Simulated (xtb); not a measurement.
cyclohexane (C6H12), singlet, at a GFN2-xTB geometry.

The xtb input:
```
$ xtb mol.xyz --gfn 1 --gbsa toluene --json

# file mol.xyz
18

C     -0.66197397     1.12297663    -0.67366385
C      0.75407601     1.25299157    -0.12037658
C      1.45787052    -0.10080089    -0.13252080
C      0.66197397    -1.12297663     0.67366385
C     -0.75407601    -1.25299157     0.12037658
C     -1.45787052     0.10080089     0.13252080
H     -0.61416414     0.80216226    -1.71711692
H     -1.16380661     2.09274194    -0.64468925
H      1.32141866     1.97319664    -0.71413349
H      0.70833863     1.62726918     0.90520925
H      1.55338037    -0.44915229    -1.16379724
H      2.46383348    -0.00147979     0.28135615
H      1.16380661    -2.09274194     0.64468925
H      0.61416414    -0.80216226     1.71711692
H     -1.32141866    -1.97319664     0.71413349
H     -0.70833863    -1.62726918    -0.90520925
H     -1.55338037     0.44915229     1.16379724
H     -2.46383348     0.00147979    -0.28135615
```

### Question
What is the computed HOMO-LUMO gap (GFN1-xTB with GBSA(toluene) (xtb))?

### Answer
8.98 eV

### Question
Estimate the total energy that GFN1-xTB with GBSA(toluene) returns for this input.

### Answer
-19.1951 Eh

### Question
What dipole moment does GFN1-xTB with GBSA(toluene) give?

### Answer
0.00 D

### Question
Predict the Mulliken partial charges in atom order from GFN1-xTB with GBSA(toluene).

### Answer
C1 -0.05, C2 -0.05, C3 -0.05, C4 -0.05, C5 -0.05, C6 -0.05, H7 0.02, H8 0.02, H9 0.02, H10 0.02, H11 0.02, H12 0.02, H13 0.02, H14 0.02, H15 0.02, H16 0.02, H17 0.02, H18 0.02
